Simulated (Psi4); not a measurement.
Intended: F₄Ge, singlet, at a GFN2-xTB geometry, BLYP/pcseg-1 run with Psi4 1.11.

Psi4 was given this input:
```
memory 2 GB

molecule {
0 1
F     1.28249365   -1.06843622   -0.11172530
Ge   -0.00000000   -0.00000000   -0.00000000
F     0.58041552    1.56903814    0.00809899
F    -1.01772117   -0.21135552   -1.31087792
F    -0.84518800   -0.28924641    1.41450423
}

set {
  basis pcseg-1
  max_iter df
}

energy('blyp')
print_variables()
```

It wrote (shortened):

```
Error: option MAX_ITER is not contained in the list of available options.

Error: option MAX_ITER is not contained in the list of available options.

Did you mean? MAXITER

Did you mean? MAXITER

Traceback (most recent call last):
  File "psi4", line 375, in <module>
  File "<string>", line 25, in <module>

RuntimeError:
Fatal Error: MAX_ITER is not a valid option.
The most recent 5 function calls were:

psi::PsiException::PsiException(std::__cxx11::basic_string<char, std::char_traits<char>, std::allocator<char> >, char const*, int)

Printing out the relevant lines from the Psithon --> Python processed input file:
    F    -1.01772117   -0.21135552   -1.31087792
    F    -0.84518800   -0.28924641    1.41450423
    """)
    core.IO.set_default_namespace("")
    core.set_global_option("BASIS", "pcseg-1")
--> core.set_global_option("MAX_ITER", "df")
    energy('blyp')
    print_variables()

!----------------------------------------------------------------------------------!
!                                                                                  !
! Fatal Error: MAX_ITER is not a valid option.                                     !
! The most recent 5 function calls were:                                           !
! psi::PsiException::PsiException(std::__cxx11::basic_string<char,                 !
!     std::char_traits<char>, std::allocator<char> >, char const*, int)            !
!                                                                                  !
!----------------------------------------------------------------------------------!
```

Q: What went wrong, and how is it mended?

A: An option was typed that Psi4 doesn't have. The program stops before any SCF cycle: `Fatal Error: MAX_ITER is not a valid option.`. Mend: drop it, or use the name from the manual with a value that fits.
```diff
   basis pcseg-1
-  max_iter df
 }
```
The mended run converges to -2476.22939 Eh.
